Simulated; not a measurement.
Program: an electronic-structure code.

Input file:

```yaml
accuracy: low
crystal:
  lattice:
    - [7.140037, 0.0, 0.0]
    - [0.0, 7.140037, 0.0]
    - [0.0, 0.0, 7.140037]
  atoms:
    - { symbol: C, position: [0.83868838, 0.37461631, 0.91427247] }
    - { symbol: C, position: [0.85645257, 0.21051354, 0.77791711] }
    - { symbol: O, position: [1.04984927, 0.16638434, 0.72302393] }
    - { symbol: H, position: [1.0373545, 0.0512902, 0.65646802] }
    - { symbol: H, position: [0.79343784, 0.0919441, 0.86030967] }
    - { symbol: H, position: [0.78810097, 0.24243619, 0.64408518] }
    - { symbol: H, position: [0.68562641, 0.39020313, 0.9207701] }
    - { symbol: H, position: [0.87123122, 0.34149017, 1.06013121] }
    - { symbol: H, position: [0.91384252, 0.50287963, 0.87376916] }
    - { symbol: C, position: [0.19106814, 0.07585008, 0.23739394] }
    - { symbol: C, position: [0.31775263, 0.18984219, 0.11312619] }
    - { symbol: O, position: [0.48806433, 0.24965473, 0.2051479] }
    - { symbol: H, position: [0.53301231, 0.15317436, 0.28188666] }
    - { symbol: H, position: [0.37178496, 0.1146674, -0.00894718] }
    - { symbol: H, position: [0.24727834, 0.32281323, 0.06232361] }
    - { symbol: H, position: [0.03716594, 0.08823789, 0.19464312] }
    - { symbol: H, position: [0.21678521, -0.0689247, 0.24971336] }
    - { symbol: H, position: [0.21306205, 0.14406529, 0.37370122] }
    - { symbol: C, position: [0.50797697, 0.5354201, 0.54670152] }
    - { symbol: C, position: [0.43283982, 0.71905251, 0.56391949] }
    - { symbol: "N", position: [0.35514179, 0.86379724, 0.58285378] }
    - { symbol: H, position: [0.60428028, 0.52442208, 0.42808308] }
    - { symbol: H, position: [0.5722564, 0.50326917, 0.67365376] }
    - { symbol: H, position: [0.40657613, 0.42732576, 0.53355239] }
    - { symbol: C, position: [-0.02146284, 0.55434434, 0.35141376] }
    - { symbol: C, position: [-0.07158114, 0.7035986, 0.46880151] }
    - { symbol: "N", position: [-0.07764271, 0.83542081, 0.55962239] }
    - { symbol: H, position: [-0.06825528, 0.57080593, 0.1962548] }
    - { symbol: H, position: [0.12716951, 0.52657946, 0.34898508] }
    - { symbol: H, position: [-0.09811011, 0.43239313, 0.38873471] }
    - { symbol: C, position: [0.39797725, 0.67873177, 1.04731816] }
    - { symbol: C, position: [0.56112094, 0.78485129, 1.09220875] }
    - { symbol: "N", position: [0.70550972, 0.85323914, 1.11379351] }
    - { symbol: H, position: [0.43333091, 0.57571386, 0.95153667] }
    - { symbol: H, position: [0.30719888, 0.62433998, 1.16627146] }
    - { symbol: H, position: [0.31210888, 0.78292406, 0.98015791] }
basis:
  ecutwfc: 500.0
kpoints:
  mp_grid: { grid: [1, 1, 1] }
hamiltonian:
  xc: r2scan
  dispersion: d3bj
scf:
  occupations: { method: fermi_dirac, width: 0.02 }
  lower_state_search: "off"
  max_iter: 83
md:
  timestep: 0.75
  n_steps: 25
  ensemble: nve
  temperature: 700.0
  initial_velocities: maxwell_boltzmann
  seed: 849555
  friction: 0.01
```

Command:

```bash
$ dft run input.yaml --threads 1 --pin off --max-ram 3072MiB --backend cpu --events-out ev --progress --plain --runs-dir out
```

What happens when this is run?

The program refused the input.

```
Error: invalid value for `md.friction`: only applies to ensemble: nvt_langevin or npt_langevin — drop it or switch ensemble
```

The r2SCAN-D3(BJ) dynamics run behind this (36 atoms in its input) lasted 0.02 s of wall time on one thread of Intel Xeon Platinum 8488C (Sapphire Rapids). The host was shared, so the time is rough. The program was a development build.
